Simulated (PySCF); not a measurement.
Complete the table, then read it.

```csv
no.,species (SMILES),atoms,electrons,dipole moment (D),HOMO energy (eV),LUMO energy (eV),smallest rotational constant (GHz)
1,CC#CCC[SiH2]OCC,23,78,0.74,-7.07,0.70,0.359
2,CCP(CC)C(F)=C(F)F,20,88,1.83,-7.25,0.00,?
3,C=C(C)C[C@@H]1[SiH2][C@@H]1OC,23,78,1.47,-6.58,?,0.715
4,O=CC1CCOCC1,18,62,2.43,-7.23,-0.85,1.541
5,CCn1nnc(Cl)c1C,17,76,5.73,-7.05,-0.14,?
6,CC(C)n1nncc1Cl,17,76,3.57,?,-0.17,0.888
7,C=CC/C(=C/CC)O[SiH3],23,78,0.98,-6.38,0.01,?
```

Levels: PBE0/pcSseg-1 for dipole moment, HOMO energy and LUMO energy; GFN2-xTB for smallest rotational constant. Geometries: GFN2-xTB. Each SMILES stands for a single optimised conformer of the isolated species, non-relativistic unless stated; the electronic structure was computed with PySCF and density fitting.

Dipoles, sizes and rotational constants follow the conformer. The torsions of the flexible species, by atom-mapped SMILES:
- `[CH3:1][C:2]#[C:3][CH2:4][CH2:5][SiH2:6][O:7][CH2:8][CH3:9]`: C3–C4–C5–Si6 179°, C4–C5–Si6–O7 -178°, C5–Si6–O7–C8 180°, Si6–O7–C8–C9 -73°
- `[CH3:1][CH2:2][P:3]([CH2:4][CH3:5])[C:6]([F:7])=[C:8]([F:9])[F:10]`: C1–C2–P3–C4 -173°, C2–P3–C4–C5 173°, C2–P3–C6–F7 -49°
- `[CH2:1]=[C:2]([CH3:3])[CH2:4][C@@H:5]1[SiH2:6][C@@H:7]1[O:8][CH3:9]`: C1–C2–C4–C5 101°, C2–C4–C5–Si6 -74°, Si6–C7–O8–C9 -163°
- `[CH3:1][CH2:2][n:3]1[n:4][n:5][c:6]([Cl:7])[c:8]1[CH3:9]`: C1–C2–N3–N4 -94°
- `[CH3:1][CH:2]([CH3:3])[n:4]1[n:5][n:6][cH:7][c:8]1[Cl:9]`: C1–C2–N4–N5 -61°
- `[CH2:1]=[CH:2][CH2:3]/[C:4](=[CH:5]/[CH2:6][CH3:7])[O:8][SiH3:9]`: C1–C2–C3–C4 118°, C2–C3–C4–C5 99°, C4–C5–C6–C7 108°, C3–C4–O8–Si9 22°

The conformers of `O=CC1CCOCC1` aren't listed.

Problem. What is the smallest rotational constant in row 2?

Solution. 0.675 GHz.

Problem. Row 3: the LUMO energy?

Solution. 0.37 eV.

Problem. Row 5: the smallest rotational constant?

Solution. 0.741 GHz.

Problem. Row 6: the HOMO energy?

Solution. -7.46 eV.

Problem. What is the smallest rotational constant in row 7?

Solution. 0.676 GHz.

Problem. In the completed table, which rows hold the lowest and the highest HOMO energy, and what is the mean?

Solution. Row 6 the lowest (-7.46 eV), row 7 the highest (-6.38 eV); the mean over the 7 rows is -7.00 eV.

Problem. In the completed table, which rows hold the lowest and the highest LUMO energy, and what is the mean?

Solution. Row 4 the lowest (-0.85 eV), row 1 the highest (0.70 eV); the mean over the 7 rows is -0.01 eV.

Problem. What is the HOMO–LUMO gap, row by row?

Solution. row 1: 7.77, row 2: 7.25, row 3: 6.95, row 4: 6.38, row 5: 6.91, row 6: 7.29, row 7: 6.39 eV.

Cost: 7 timed runs behind this (PBE0/pcSseg-1 NMR shielding; inputs of 17 to 23 atoms) took 33 s to 2.4 min of wall time each (median 49 s), on one thread of various Arm Neoverse and Intel Xeon processors (where recorded). Some hosts were shared, so the times are rough.
